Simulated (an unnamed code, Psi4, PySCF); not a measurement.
imidazole (C3H4N2), singlet, geometry from GFN2-xTB. Base run: PySCF with MP2/STO-3G.

PySCF was given this input:
```python
from pyscf import gto, scf, mp

mol = gto.M(
    atom='''
C    -0.879269   -0.763397    0.048585
C    -0.962022    0.564327   -0.254218
N     0.318058    1.038099   -0.184916
C     1.103340   -0.013495    0.152381
N     0.411577   -1.105822    0.298599
H    -1.662052   -1.492458    0.102696
H    -1.792416    1.191529   -0.504419
H     0.610086    1.986625   -0.353685
H     2.164639    0.063751    0.279140
''',
    basis='sto-3g',
    charge=0,
    spin=0,
    verbose=4,
)

mf = scf.RHF(mol)
mf.kernel()

pt = mp.MP2(mf)
pt.kernel()
print('E(MP2) = %.10f' % pt.e_tot)
```

The same geometry, method and basis name were run in the unnamed code and Psi4 and PySCF, at each program's defaults and at the settings that a row names. The base is PySCF at its defaults. Differences at the defaults can come from grids, fitting, cores and function types together.

```csv
code and settings,ΔE vs base (µEh),basis functions,E (Eh),SCF cycles
"PySCF, defaults (exact integrals, spherical functions, all electrons correlated)",0.0,29,-222.26698,10
"Psi4, defaults (density fitting with its default set, spherical functions, all electrons correlated)",-493,29,-222.26748,13
"unnamed code, defaults (factorised integrals, spherical functions, frozen core)",1904,29,-222.26508,-
"PySCF, frozen core",1886,29,-222.26510,10
"Psi4, exact integrals, spherical functions, frozen core",1886,29,-222.26510,13
"unnamed code, high accuracy, frozen core",1886,29,-222.26510,-
```
